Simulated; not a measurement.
Reaction (formal exchange of groups at the Si–S bond): `N[Si@@H](F)S[Si@@H](N)F` + `CF` → `N[SiH](F)CF` + `N[SiH](F)S`

Isolated molecules relaxed with PBE0-D4/def2-TZVP; ΔE leaves out vibrations. CBS: MP2 limit from def2 TZ/QZ plus the TZ coupled-cluster correction, frozen cores. This one scheme is used for every species. DFT in def2-TZVPP. HSE06 is defined as in plane-wave codes. Each species was taken in one conformer, which may not be the lowest.

`N[Si@@H](F)S[Si@@H](N)F`:

```xyz
13

N    -1.463    1.655   -2.140
Si   -1.294    0.625   -0.812
F    -1.602   -0.916   -1.122
S     0.751    0.743   -0.240
Si    0.899   -1.025    0.934
N     2.281   -0.833    1.887
F    -0.467   -1.150    1.760
H    -2.352    2.054   -2.390
H    -0.797    1.685   -2.894
H    -2.257    1.031    0.228
H     1.025   -2.276    0.164
H     2.501    0.028    2.358
H     2.775   -1.622    2.268
```

`CF`:

Z-matrix (Å, degrees):
```
C
F 1 1.376
H 1 1.092 2 109.1
H 1 1.092 2 109.1 3 -120.0
H 1 1.092 2 109.1 3 120.0
```

`N[SiH](F)CF`:

Cartesian coordinates in Å:
```
N -1.447 0.624 0.187
Si -0.241 -0.528 0.468
F 0.322 -0.552 1.970
C 1.199 -0.093 -0.670
F 1.355 1.294 -0.714
H -2.382 0.536 0.549
H -1.197 1.583 0.005
H -0.765 -1.891 0.225
H 1.013 -0.443 -1.690
H 2.143 -0.529 -0.328
```

`N[SiH](F)S`:

Z-matrix (Å, degrees):
```
Si
F 1 1.602
S 1 2.122 2 106.4
N 1 1.688 2 115.9 3 -117.7
H 1 1.477 2 105.1 3 123.0
H 3 1.344 1 93.8 2 29.0
H 4 1.006 1 122.0 2 -87.7
H 4 1.006 1 122.7 2 73.2
```

```tsv
level	ΔE (eV)
revPBE-D4	0.91
B97M-V	0.93
r2SCANh-D4	0.93
HSE06-D4	0.93
BHLYP-D4	0.95
ωB97M-V	0.88
r2SCAN	0.91
CCSD(T)/def2-TZVPP	0.89
```

What does CCSD(T)/CBS give? (Estimate.)

The program gave: +0.92 eV. The listed levels differ from it by -0.01, 0.01, 0.01, 0.01, 0.03, -0.04, -0.01, -0.03 eV.

Largest T1 diagnostic among the species: 0.011.

From PBE to PBE0 (25 % exact exchange), in def2-TZVPP and without D4, ΔE moves by +0.04 eV. Leaving LDA and LC-ωPBE aside and taking each functional with its dispersion term where it has one, the values, not all of them listed here, spread over 0.09 eV, from CAM-B3LYP-D4 to BHLYP-D4. At CCSD(T), def2-SVP lies −0.04 eV from the extrapolated value and def2-TZVPP −0.03 eV.

CCSD(T)/CBS has its own doubt, a few kJ/mol and more with outer-core shells, so smaller differences from it don't rank the levels.

Wall times of runs on species here (5 to 13 atoms): HSE06-D4/def2-TZVPP single point, 0.65 s on 2 threads; BHLYP-D4/def2-TZVPP single point (4 runs), 0.6 to 19 s each on 2 to 4 threads, plus one NVIDIA H100 GPU for one of the runs; r2SCANh-D4/def2-TZVPP single point (4 runs), 1.2 to 27 s each on 2 to 4 threads, plus one NVIDIA H100 GPU for one of the runs; PBE0-D4/def2-TZVP vibrational analysis (4 runs), 7.5 s to 3.3 min each on 2 to 4 threads, plus one NVIDIA H100 GPU for one of the runs. The processor was Arm Neoverse V2 (where recorded). Some hosts and some GPUs were shared, and the program was a development build.
